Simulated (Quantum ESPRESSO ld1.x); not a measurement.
Results of a calculation; reference values are marked as such.
Initial-state core-level shifts of the polonium ion Po+ when its valence configuration changes from [Hg] 6p3. Level of theory: scalar-relativistic Kohn-Sham, LDA (Slater exchange, Perdew-Zunger correlation), spin-polarised, spherical densities, point nucleus; open shells are filled with parallel spins first (ld1.x of Quantum ESPRESSO 7.5). Shifts are changes of the shell-averaged eigenvalues in eV (positive: less bound).

valence	3d	4s	4p	4d
[Xe] 4f14 5d10 6p5	-3.662	-3.670	-3.667	-3.662
[Xe] 4f14 5d10 6s1.5 6p3.5	-0.912	-0.915	-0.914	-0.913
[Xe] 4f14 5d10 6s1 6p4	-1.813	-1.819	-1.818	-1.815
[Xe] 4f14 5d9 6s1 6p5	-8.685	-8.510	-8.491	-8.480
[Xe] 4f14 5d8 6s2 6p5	-13.921	-13.536	-13.499	-13.479
[Xe] 4f14 5d9.5 6s2 6p3.5	-3.466	-3.380	-3.372	-3.368
[Xe] 4f13 5d10 6s2 6p4	-26.235	-22.707	-21.879	-21.276
[Xe] 4f13 5d10 6s1 6p5	-27.983	-24.459	-23.629	-23.024
[Xe] 4f13 5d9 6s1 6p6	-35.052	-31.298	-30.446	-29.829

Cost: 10 timed runs behind this needed 1.6 to 2.1 s of wall time each (median 2 s), on one thread (processor not recorded).
